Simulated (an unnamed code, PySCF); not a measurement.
Deprotonation enthalpy (C-H bond) at 298 K: 5 cases among silanes and organosilanes, in kcal/mol, species as SMILES. Terms: no spin-orbit coupling; non-relativistic; no dispersion term unless named; frozen cores in correlated levels; 6-31G* and kin with 6d, 5d where marked. CBS(X,Y): correlation extrapolated as X^-3; Hartree-Fock from the larger set. Ab initio and DFT rows: single points at B3LYP-D3(BJ) geometries (unnamed code), with unscaled harmonic terms from B3LYP/6-31G* (unnamed code) at its own minima. Anions need diffuse functions, which STO-3G, LANL2DZ, def2-SVP, cc-pVDZ and Pople sets without + lack.

Coupled cluster (unnamed code) is a level with limits of its own, used here on species with T1 under 0.025 (0.045 for open shells) and stable references: CCSD(T)/CBS(aug-cc-pV(T+d)Z,aug-cc-pV(Q+d)Z).

```json
[
 {"species": "CC[SiH3] [ethylsilane], to C[CH-][SiH3] + H+", "atoms": "11", "coupled cluster": "392.6", "difference of M06-2X/6-31G* (5d) (PySCF)": "10.1", "difference of PBE/6-31G* (unnamed code)": "7.7", "difference of MP2/6-31G* (unnamed code)": "13.6", "difference of r2SCAN-D4/def2-TZVPD (unnamed code + dftd4)": "-0.9", "difference of B3LYP/def2-TZVPD (unnamed code)": "-0.3"},
 {"species": "C(=C)C[SiH3] [prop-2-enylsilane], to [CH-]=CC[SiH3] + H+", "atoms": "12", "coupled cluster": "400.6", "difference of M06-2X/6-31G* (5d) (PySCF)": "15.2", "difference of PBE/6-31G* (unnamed code)": "13.5", "difference of MP2/6-31G* (unnamed code)": "18.8", "difference of r2SCAN-D4/def2-TZVPD (unnamed code + dftd4)": "-0.3", "difference of B3LYP/def2-TZVPD (unnamed code)": "0.4"},
 {"species": "C=CC[SiH3] [prop-2-enylsilane], to C=C[CH-][SiH3] + H+", "atoms": "12", "coupled cluster": "371.4", "difference of M06-2X/6-31G* (5d) (PySCF)": "8.2", "difference of PBE/6-31G* (unnamed code)": "4.8", "difference of MP2/6-31G* (unnamed code)": "13.0", "difference of r2SCAN-D4/def2-TZVPD (unnamed code + dftd4)": "-3.6", "difference of B3LYP/def2-TZVPD (unnamed code)": "-2.1"},
 {"species": "C([SiH3])C=C, to C=[C-]C[SiH3] + H+", "atoms": "12", "coupled cluster": "397.3", "difference of M06-2X/6-31G* (5d) (PySCF)": "13.2", "difference of PBE/6-31G* (unnamed code)": "11.4", "difference of MP2/6-31G* (unnamed code)": "16.8", "difference of r2SCAN-D4/def2-TZVPD (unnamed code + dftd4)": "-0.7", "difference of B3LYP/def2-TZVPD (unnamed code)": "0.3"},
 {"species": "[SiH](C)([SiH3])C [dimethyl(silyl)silane], to [CH2-][SiH](C)[SiH3] + H+", "atoms": "14", "coupled cluster": "383.6", "difference of M06-2X/6-31G* (5d) (PySCF)": "10.9", "difference of PBE/6-31G* (unnamed code)": "8.0", "difference of MP2/6-31G* (unnamed code)": "15.0", "difference of r2SCAN-D4/def2-TZVPD (unnamed code + dftd4)": "-0.7", "difference of B3LYP/def2-TZVPD (unnamed code)": "0.1"}
]
```

```json
[
 {"level": "M06-2X/6-31G* (5d) (PySCF)", "cases": "5", "mean signed difference": "11.52", "mean absolute difference": "11.52", "median absolute difference": "10.90", "largest absolute difference": "15.2"},
 {"level": "PBE/6-31G* (unnamed code)", "cases": "5", "mean signed difference": "9.08", "mean absolute difference": "9.08", "median absolute difference": "8.00", "largest absolute difference": "13.5"},
 {"level": "MP2/6-31G* (unnamed code)", "cases": "5", "mean signed difference": "15.44", "mean absolute difference": "15.44", "median absolute difference": "15.00", "largest absolute difference": "18.8"},
 {"level": "r2SCAN-D4/def2-TZVPD (unnamed code + dftd4)", "cases": "5", "mean signed difference": "-1.24", "mean absolute difference": "1.24", "median absolute difference": "0.70", "largest absolute difference": "3.6"},
 {"level": "B3LYP/def2-TZVPD (unnamed code)", "cases": "5", "mean signed difference": "-0.32", "mean absolute difference": "0.64", "median absolute difference": "0.30", "largest absolute difference": "2.1"}
]
```

M06-2X/6-31G* (5d) lies above in 5 of 5 cases and within 2 kcal/mol in 0; mean signed difference 11.52 kcal/mol, mean absolute 11.52 kcal/mol. These figures hold for the species listed.

How the rows were picked: cases drawn at random among the computed members of the class with clean coupled-cluster diagnostics. The batch they came from held 6 cases of this property in the class: 0 with a tabulated value, 5 with clean coupled cluster alone, 1 with neither, which enter no statistics. The levels are drawn from those run on every case listed, the commonest habits more often. No case is left out for the size of its miss. Left out are saddle points of the reference geometry, anions that the best level run finds unbound, excited spin states, species near biochemistry, 298 K rows of species without real B3LYP wavenumbers, cases with under five habitual levels, runs that failed or that the program found above a lower state of the same kind, table entries that another table contradicts, and a share of species set aside by lot.
